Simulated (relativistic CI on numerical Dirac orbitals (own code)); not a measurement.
Computed by Dirac-Coulomb-Breit CI, orbitals from a KLI potential per configuration, QED by a radiative potential, unscaled Slater integrals (own radial code, finite nucleus).

The strongest absorption lines from the ground level of an ion, among the configurations computed and to levels below about 388 eV (vacuum wavelength in nm, gf): 4.2704 (1.8), 5.7049 (6.7), 5.8102 (2.7), 6.1419 (3.7), 7.4616 (7), 7.6998 (1.8), 8.7188 (3.3), 8.9440 (1.9).

Q: Which ion is it?
A. Fm³¹⁺
B. Cm²⁹⁺
C. Cf²⁹⁺
D. Cm²⁷⁺

A: D. Cm²⁷⁺ has 69 electrons and the ground level 5s2 5p6 5d 2D_3/2; the strongest line goes to 5s2 5p6 5f 2F°_5/2. The pattern of lines fixes the number of electrons, and along that sequence the line energies rise steadily with the charge (about as its square where n changes within one kind of shell, about linearly where n is kept but much faster in heavy ions where fine structure, which grows about as Z⁴, sets the gap, and irregularly where shells cross), which fixes Z. Configurations outside the model, such as inner-shell arrays, can give stronger lines. At this charge energies of transitions that change n are usually good to better than 1 %, and those within a shell (Δn = 0) to a few per cent.

LS names give the leading component of a level, which can be under half, so a name can repeat, a term be missing and a line seem to break the LS rules.

Run time: the run behind this needed 1.4 s (wall time) on one thread of Intel Xeon 6975P-C (Granite Rapids). The host was shared, so the time is rough.
